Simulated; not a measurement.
Reactions of `OB1O[SiH2]1`.

Computed with an electronic-structure code on PBE0-D4/def2-TZVP structures; ΔE is electronic, products minus reactants. CBS: MP2 limit from def2 TZ/QZ plus the TZ coupled-cluster correction, frozen cores. This one scheme is used for every species, atoms too. DFT in def2-TZVPP. No spin–orbit coupling; open shells (•) take unrestricted orbitals. Spin–orbit coupling would lower the free atoms: a little for B, O, Si. Bonds to Ge are less sure, by a few kJ/mol each and by 10 to 20 or more in all where they break to atoms, as the def2 sets lack core-valence functions. Scalar relativity is left out up to krypton. One conformer a species, not always the lowest. Close contacts that the SMILES don't draw, and that count in the energies: O···B 1.68 Å in `BCO`.

```csv
reaction,PBE0-D4 (eV),HF/CBS(def2) (eV),MP2/CBS(def2) (eV),CCSD(T)/CBS(def2) (eV)
`OB1O[SiH2]1` + HCl → `ClB1O[SiH2]1` + H₂O,0.38,0.51,0.31,0.36
`OB1O[SiH2]1` + `C1[SiH2]S1` → `B1O[SiH2]1` + `OC1[SiH2]S1`,2.17,2.30,2.26,2.19
`OB1O[SiH2]1` → `O[SiH]1BO1`,0.31,0.23,0.19,0.21
`OB1O[SiH2]1` → B• + 3 H• + 2 O• + Si•,28.07,20.12,29.09,28.19
`OB1O[SiH2]1` + CH₄ → `CB1O[SiH2]1` + H₂O,1.16,1.31,1.14,1.13
`OB1O[SiH2]1` + H–F → `FB1O[SiH2]1` + H₂O,-0.06,-0.16,-0.06,-0.08
`OB1O[SiH2]1` + NH₃ → `NB1O[SiH2]1` + H₂O,0.13,0.20,0.11,0.13
`OB1O[SiH2]1` + `B[CH2][GeH3]` → `[GeH3][B]1O[SiH2]1` + `BCO`,2.26,2.68,2.43,2.33
`OB1O[SiH2]1` + H₂ → `B1O[SiH2]1` + H₂O,1.09,1.01,1.08,1.03
`OB1O[SiH2]1` + GeH₄ → `[GeH3][B]1O[SiH2]1` + H₂O,1.23,1.51,1.18,1.16
```

Largest T1 diagnostic: 0.017, for `B1O[SiH2]1`.

Wall-clock times of runs on species here (2 to 10 atoms): PBE0-D4/def2-TZVPP single point (19 runs), 0.05 to 3.4 s each on 2 to 4 threads; PBE0-D4/def2-TZVP vibrational analysis (18 runs), 0.15 s to 2 min each on 2 threads. They ran on various AMD EPYC and Arm Neoverse processors (where recorded). Some hosts were shared with other jobs. The program was a development build.
